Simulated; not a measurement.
`C[SiH2][SiH](Cl)Cl` + CH₃OH → `CO[SiH](Cl)Cl` + `C[SiH3]` at 700 K and 1 bar (cleavage of the Si–Si bond).

Gas-phase electronic energies from the program, PBE0-D4/def2-TZVP geometries. CBS: MP2 limit from def2 TZ/QZ plus the TZ coupled-cluster correction, frozen cores. This one scheme is used for every species. Each species was taken in one conformer, which may not be the lowest.

```
             species  CCSD(T)/CBS energy (Eh)  H − E (kJ/mol)  S (J/(mol·K))
`C[SiH2][SiH](Cl)Cl`              -1539.48961           264.8          528.7
               CH₃OH               -115.61712           170.8          288.5
     `CO[SiH](Cl)Cl`              -1324.41131           217.6          466.4
           `C[SiH3]`               -330.73916           210.8          332.0
```

H − E and S are ideal-gas, rigid-rotor, harmonic terms from PBE0-D4/def2-TZVP, for one conformer and one mirror image of each species. 1 Eh = 2625.50 kJ/mol, R = 8.31446 J/(mol·K).

By hand: ΔE, ΔH, ΔS and ΔG.

ΔE = (-1324.41131) + (-330.73916) − (-1539.48961) − (-115.61712) = -0.04374 Eh = -114.8 kJ/mol. Δ(H − E) = 217.6 + 210.8 − 264.8 − 170.8 = -7.2, so ΔH = -122.0 kJ/mol. ΔS = 466.4 + 332.0 − 528.7 − 288.5 = -18.8 J/(mol·K). ΔG = -122.0 − 700 × (-18.8)/1000 = -108.8 kJ/mol.

By hand: the equilibrium constant, and the temperature at which ΔG would vanish if ΔH and ΔS stayed fixed.

log₁₀ K = −ΔG/(RT ln 10) = 8.1. ΔG = 0 at ΔH/ΔS = 6489 K, far beyond where these terms or the molecules hold.

ΔH outweighs TΔS. A doubt of 5 kJ/mol in ΔE shifts log₁₀ K by 0.4 here. Other conformers and mirror images would add mixing entropy, several J/(mol·K) or more a flexible species. Modes under 60 cm⁻¹, often nearly free rotors, make the harmonic entropy too high. These are equilibria of isolated gas molecules and say nothing of rates. Largest T1 diagnostic: 0.010 (customary marks: 0.02 for closed shells, 0.045 for open ones).

Wall-clock times of runs on species here (6 to 11 atoms): PBE0-D4/def2-TZVP relaxation (4 runs), 2.9 to 27 s each; PBE0-D4/def2-TZVP vibrational analysis (4 runs), 18 s to 2.3 min each. They ran on 2 to 4 threads of Arm Neoverse V1 or Arm Neoverse V2 (where recorded). Some hosts were shared with other jobs. The program was a development build.
